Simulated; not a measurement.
H, 1 electrons, occupied as 1s0.75 2s0.25 (fractional occupations, a model configuration). Calculated with a radial shooting solver on a logarithmic mesh with Libxc functionals: non-relativistic Kohn-Sham, LDA (Slater exchange, VWN5 correlation), spin-polarised, spherical densities, point nucleus; open shells are filled with parallel spins first.

X-ray form factor f0, the Fourier transform of the density (f0(0) = 1):

sin(theta)/lambda (1/angstrom)  f0 (electrons)
0.05                                     0.759
0.1                                      0.603
0.15                                     0.486
0.2                                      0.369
0.25                                     0.271
0.3                                      0.197
0.4                                      0.104
0.5                                      0.057
0.6                                      0.033
0.8                                      0.013
1                                        0.006
1.25                                     0.002
1.5                                      0.001
2                                        0.000

The calculation behind this needed 0.06 s of wall time on one thread of Intel Xeon Platinum 8488C. The host was shared with other jobs, which can slow a run.
